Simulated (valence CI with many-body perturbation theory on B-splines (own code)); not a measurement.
## Energy levels of Og XLV

Level of theory: configuration interaction combined with many-body perturbation theory (CI+MBPT): six valence electrons over a frozen Dirac-Fock core [Xe] 4f14, radial functions for each j: 7 s, 7 p, 8 d, 6 f, 4 g, 1 h, with the one-electron correlation potential Σ1, the two-electron term Σ2, the three-electron term Σ3, Breit, model QED; selected CI, second order for the rest, scaled by the run's own slope (own B-spline code, finite nucleus).

No measured spectrum was set against this ion. As an estimate, large intervals hold to a few tenths of a per cent, small ones and those within an open d or f shell to about a per cent. Among the levels kept, up to 530 cm⁻¹ of a level comes from second order outside the variational space, and about a tenth of that is noise between levels of different J, which matters for small intervals. The list stops below the first excitations out of the core. Only levels of the ground parity were solved; by the run's estimate the other parity begins above the list, which can be wrong where configurations are misplaced. The start configuration was taken from a lighter ion of the sequence.

Levels 1 to 29 of 29, with energies above the lowest level, (5d3/2^4 5d5/2^2) J=4. "Leading %" is the weight of the configuration and term that name the level; weights of strongly mixed levels are sums over their largest components and can fall short, so below about 35 % the name and the second component can differ from the true leading terms, or belong to a minority configuration. In the jj column 3d3/2^4 stands for four electrons in 3d with j = 3/2. Lifetimes count E1, E2, E3, M1 and M2 decay at the calculated energies, and are blank where another channel may lead or the interval is too uncertain; long ones can be off by a factor of two.

```
No.  Configuration  Term  J  E (cm⁻¹)  Leading %  Lifetime      g              Leading jj
  1            5d⁶    ³F  4         0         42            1.216  5d3/2^4 5d5/2^2 (99 %)
  2            5d⁶    ³P  2     21278         35     168 s  1.228  5d3/2^4 5d5/2^2 (99 %)
  3            5d⁶    ³P  0     76969         59    349 ms         5d3/2^4 5d5/2^2 (98 %)
  4            5d⁶    ⁵D  3    412300         54    580 ns  1.315  5d3/2^3 5d5/2^3 (99 %)
  5            5d⁶    ⁵D  4    414490         46    663 ns  1.193  5d3/2^3 5d5/2^3 (99 %)
  6            5d⁶    ⁵D  1    425830         40    495 ns  1.210  5d3/2^3 5d5/2^3 (99 %)
  7            5d⁶    ³G  5    439390         62   2.95 μs  1.133  5d3/2^3 5d5/2^3 (99 %)
  8            5d⁶    ³H  6    442350         62   1.32 ms  1.100  5d3/2^3 5d5/2^3 (99 %)
  9            5d⁶    ³F  2    457230         46   1.05 μs  1.012  5d3/2^3 5d5/2^3 (99 %)
 10            5d⁶    ³D  3    462290         34   1.76 μs  1.071  5d3/2^3 5d5/2^3 (99 %)
 11            5d⁶    ³P  0    481180         53                   5d3/2^3 5d5/2^3 (98 %)
 12            5d⁶    ³P  1    498150         74   1.34 μs  1.295  5d3/2^3 5d5/2^3 (99 %)
 13            5d⁶    ¹G  4    503130         50   31.9 μs  1.056  5d3/2^3 5d5/2^3 (99 %)
 14            5d⁶    ³F  3    504300         58   2.85 μs  1.060  5d3/2^3 5d5/2^3 (99 %)
 15            5d⁶    ¹D  2    504560         30   7.90 μs  1.124  5d3/2^3 5d5/2^3 (98 %)
 16            5d⁶    ⁵D  2    841100         66    289 ns  1.422  5d3/2^2 5d5/2^4 (99 %)
 17            5d⁶    ⁵D  0    847480         66    258 ns         5d3/2^2 5d5/2^4 (99 %)
 18            5d⁶    ³H  4    859670         42    376 ns  1.112  5d3/2^2 5d5/2^4 (99 %)
 19            5d⁶    ⁵D  3    864200         37    390 ns  1.204  5d3/2^2 5d5/2^4 (98 %)
 20            5d⁶    ³H  5    873710         62    622 ns  1.091  5d3/2^2 5d5/2^4 (99 %)
 21            5d⁶    ¹I  6    885610         62   1.09 μs  1.057  5d3/2^2 5d5/2^4 (99 %)
 22            5d⁶    ³D  1    889860         51    455 ns  0.982  5d3/2^2 5d5/2^4 (99 %)
 23            5d⁶    ³F  3    890300         44    559 ns  1.000  5d3/2^2 5d5/2^4 (99 %)
 24            5d⁶    ¹G  4    901760         46    782 ns  1.042  5d3/2^2 5d5/2^4 (99 %)
 25            5d⁶    ³F  2    903700         35    690 ns  1.053  5d3/2^2 5d5/2^4 (99 %)
 26            5d⁶    ³F  2    936950         62    439 ns  0.920  5d3/2^2 5d5/2^4 (99 %)
 27            5d⁶    ³F  4    950570         61    727 ns  1.160  5d3/2^2 5d5/2^4 (99 %)
 28            5d⁶    ¹D  2    992710         70    858 ns  1.038  5d3/2^2 5d5/2^4 (98 %)
 29            5d⁶    ¹S  0   1042700         76    668 ns         5d3/2^2 5d5/2^4 (98 %)
```

The ionisation energy to 5d⁵ ²D5/2 of the next ion comes out as 1732.9 eV. All 29 levels together are meant to be complete up to 1189000 cm⁻¹.

Time and hardware: the calculation behind this took 42 min of wall time on one thread of Intel Xeon at 2.3 GHz. The host was shared with other jobs.
